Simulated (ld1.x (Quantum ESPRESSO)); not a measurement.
**Building the PAW potential for Lu (PBE, fully relativistic).**

ld1.x (Quantum ESPRESSO) 7.5 input, shortened:

```
&input
   title='Lu', zed=71., rel=2, dft='PBE', iswitch=3,
   config='[Xe] 4f14 5d1 6s0 6p0', rel_dist='average'
 /
 &inputp
   pseudotype=3, lpaw=.true., tm=.true., lloc=-2, rcloc=1.20,
   nlcc=.false.,
   which_augfun='PSQ', rmatch_augfun=0.65
 /
8
6S  1  0   0.00   0.00  2.00  2.55  0.0
6S  1  0   0.00   0.55  2.00  2.55  0.0
6P  2  1   0.00   0.00  2.45  3.20  0.0
6P  2  1   0.00  -0.15  2.45  3.20  0.0
5D  3  2   1.00   0.00  1.90  2.60  0.0
5D  3  2   0.00   3.05  1.90  2.60  0.0
4F  4  3  14.00   0.00  0.80  1.10  0.0
4F  4  3   0.00   2.90  0.80  1.10  0.0
 &test
   configts(1)='4f14 5d1 6s0 6p0'
 /
```

Open shells are filled in proportion to 2j + 1 (rel_dist='average').

All-electron outer shells of the reference configuration (PBE, scalar-relativistic, ld1.x):

| shell | level (eV) | outermost node (bohr) | outermost maximum (bohr) |
| --- | --- | --- | --- |
| 5s | -75.77 | 0.57 | 1.04 |
| 5p | -46.33 | 0.61 | 1.19 |
| 4f | -24.31 | – | 0.47 |
| 6s | -16.48 | 1.40 | 2.79 |
| 5d | -15.06 | 0.68 | 1.73 |
| 6p | -11.40 | 1.68 | 3.49 |

Problem. Is a potential produced?

Solution. No. ld1.x (Quantum ESPRESSO) 7.5 stopped with "find_q: too many iterations": no Bessel wave vectors were found for the pseudised augmentation function at its matching radius.

The run behind this lasted 0.22 s of wall time on one thread (processor not recorded).
